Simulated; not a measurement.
Sg III, configuration [Rn] 5f14 6d3 7s1 (the NIST ground configuration).

Method: non-relativistic Kohn-Sham, PBE, spin-unpolarised, spherical densities, point nucleus; relativity is left out, which matters for an element this heavy; computed with a radial shooting solver on a logarithmic mesh with Libxc functionals.

Energy parts (hartree):
total: -35928.8627
kinetic: 35922.6538
electron-nucleus: -85167.5390
Hartree: 13865.2104
exchange-correlation: -549.1880

Orbitals (lengths in bohr, moments of r in powers of bohr; r(max) is where P^2 peaks; r(90%) holds 90 % of the orbital's charge):
1s: occ. 2; eigenvalue (hartree) -4955.031; r(90%) 0.0253; r(max) 0.009468
2s: occ. 2; eigenvalue (hartree) -884.9703; r(90%) 0.0907; r(max) 0.05103
2p: occ. 6; eigenvalue (hartree) -860.3118; r(90%) 0.0804; r(max) 0.03942
3s: occ. 2; eigenvalue (hartree) -234.1146; r(90%) 0.212; r(max) 0.1367
3p: occ. 6; eigenvalue (hartree) -221.6622; r(90%) 0.205; r(max) 0.1277
3d: occ. 10; eigenvalue (hartree) -198.3864; r(90%) 0.183; r(max) 0.09893
4s: occ. 2; eigenvalue (hartree) -64.08799; r(90%) 0.431; r(max) 0.2927
4p: occ. 6; eigenvalue (hartree) -58.04791; r(90%) 0.432; r(max) 0.2883
4d: occ. 10; eigenvalue (hartree) -46.70880; r(90%) 0.430; r(max) 0.2743
4f: occ. 14; eigenvalue (hartree) -30.77327; r(90%) 0.414; r(max) 0.2265
5s: occ. 2; eigenvalue (hartree) -15.12033; r(90%) 0.849; r(max) 0.5802
5p: occ. 6; eigenvalue (hartree) -12.56425; r(90%) 0.880; r(max) 0.5913
5d: occ. 10; eigenvalue (hartree) -7.96562; r(90%) 0.962; r(max) 0.6163
5f: occ. 14; eigenvalue (hartree) -2.28444; r(90%) 1.25; r(max) 0.6802
6s: occ. 2; eigenvalue (hartree) -2.71188; r(90%) 1.88; r(max) 1.215
6p: occ. 6; eigenvalue (hartree) -1.94945; r(90%) 2.10; r(max) 1.309
6d: occ. 3; eigenvalue (hartree) -0.82491; r(90%) 2.95; r(max) 1.636
7s: occ. 1; eigenvalue (hartree) -0.63122; r(90%) 4.58; r(max) 2.911

The highest occupied level is 7s at -17.176 eV. The electron density at the nucleus is 8.637e+05 e/bohr^3. Summed over all electrons, <r^2> = 65.96 bohr^2, which gives a Langevin (diamagnetic) susceptibility term of -52.2 x 10^-6 cm^3/mol. The density falls to 0.001 e/bohr^3 at r = 4.30 bohr.

Run time: the calculation behind this took 0.15 s of wall time on one thread (processor not recorded).
